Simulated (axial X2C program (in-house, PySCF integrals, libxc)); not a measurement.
# Curves of ThH⁺ from open-shell CI on f2 s0 d(πδ)0

Calculated with an in-house all-electron X2C program for linear molecules (integrals from PySCF): two-component X2C with atomic mean-field Coulomb and Gaunt terms, basis Th dyall-v3z, H dyall-v3z (cores contracted in-house). Orbitals come from Hartree–Fock averaged over the configuration Th f2 s0 d(πδ)0; CI then distributes these electrons over the f, s, d(πδ) shells of Th. The speed of light was multiplied by 100, so these are model numbers.

Scan along the bond; masses Th 232.038 u, H 1.008 u. Energies in cm⁻¹ from the lowest point; levels are followed by energy order within each Ω. Lowest level at 2.136 Å: 100% f2.

| R (Å) | (1)Ω=4 | (1)Ω=5 | (1)Ω=6 | (1)Ω=3 | (2)Ω=4 | (2)Ω=5 | (1)Ω=2 |
| --- | --- | --- | --- | --- | --- | --- | --- |
| 1.986 | 829 | 846 | 857 | 932 | 943 | 950 | 1033 |
| 2.061 | 224 | 240 | 251 | 374 | 384 | 392 | 503 |
| 2.136 | 0 | 15 | 25 | 185 | 195 | 202 | 335 |
| 2.221 | 124 | 138 | 147 | 339 | 348 | 355 | 507 |
| 2.307 | 582 | 594 | 603 | 818 | 826 | 833 | 999 |
| 2.403 | 1405 | 1416 | 1424 | 1657 | 1665 | 1670 | 1848 |
| 2.520 | 2746 | 2756 | 2763 | 3009 | 3016 | 3021 | 3206 |

(1) Fit the curves (1)Ω=4, (1)Ω=5, (1)Ω=6, (1)Ω=3, (2)Ω=4, (2)Ω=5, (1)Ω=2 near their minima.

The 7 lowest curves are shown; the next is (2)Ω=3, from 341 cm⁻¹.

There is no dynamic correlation: spin–orbit spacings and, for f shells, spacings inside one term are the most reliable numbers, splittings between terms come out too wide, and energies between configurations are not reliable, so the lowest level need not be the ground state of the molecule. At most 6 roots were kept for each Ω > 0 (twice that for Ω = 0) within 2.2 eV of the lowest, so higher up levels can be missing between those listed; levels with Ω > 0 are doubly degenerate and listed once, Ω = 0 levels singly. States that fill the shells left empty in the average are placed too high.

## Answers

(1) From the open-shell CI curves, Te from the lowest:

```tsv
level	Te (cm⁻¹)	Re (Å)	ωe (cm⁻¹)
(1)Ω=4	0	2.150	1347.3
(1)Ω=5	14	2.150	1347.0
(1)Ω=6	24	2.150	1346.8
(1)Ω=3	189	2.142	1340.9
(2)Ω=4	199	2.143	1340.6
(2)Ω=5	206	2.143	1340.3
(1)Ω=2	340	2.138	1337.6
```

Without dynamic correlation distances can be off by several hundredths of an Å (long for ionic bonds, short for multiple bonds) and the wavenumbers are rough.

Cost: 9 timed runs behind this (inputs of 2 atoms) needed 0.76 to 20 s of wall time each (median 0.94 s), on one thread of Arm Neoverse V2. The hosts were shared, so the times are rough.
